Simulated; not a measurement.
Computed with an electronic-structure code on PBE0-D4/def2-TZVP structures; ΔE is electronic, products minus reactants. CBS: MP2 limit from def2 TZ/QZ plus the TZ coupled-cluster correction, frozen cores. This one scheme is used for every species. Functionals use def2-TZVPP. One conformer a species, not always the lowest.

`[AlH2][SiH2]C[SiH3]` + HCl → `[AlH2][SiH2]Cl` + `C[SiH3]`  (ligand exchange at the Si–C bond)

```tsv
level	ΔE (kcal/mol)
r2SCAN	-19.1
CCSD/def2-TZVPP	-19.7
```

(1) What does CCSD(T)/CBS give? (Estimate.)

Largest T1 diagnostic among the species: 0.012.

Results:

(1) The program gave: -19.0 kcal/mol. The listed levels differ from it by -0.1, -0.7 kcal/mol.

In def2-TZVPP, CCSD(T) changes the Hartree–Fock value by +10.4 kcal/mol (the triples alone add +1.4 kcal/mol) and MP2 changes it by +9.7 kcal/mol. The D4 term adds +3.2 kcal/mol with B3LYP and +1.8 kcal/mol with PBE0; it sums over pairs of atoms, weighted by their polarisabilities, and B3LYP, whose exchange is more repulsive, gets the larger term.

B3LYP here is the variant with VWN-RPA as its local correlation; programs differ in this.

CCSD(T)/CBS has its own doubt, a few kJ/mol and more with outer-core shells, so smaller differences from it don't rank the levels.

Wall times of runs on species here (2 to 13 atoms): PBE0-D4/def2-TZVPP single point (4 runs), 0.2 to 3.8 s each; PBE0-D4/def2-TZVP relaxation (4 runs), 0.65 to 58 s each. They ran on 2 to 4 threads of Arm Neoverse V1 or Arm Neoverse V2 (where recorded). Some hosts were shared with other jobs. The program was a development build.
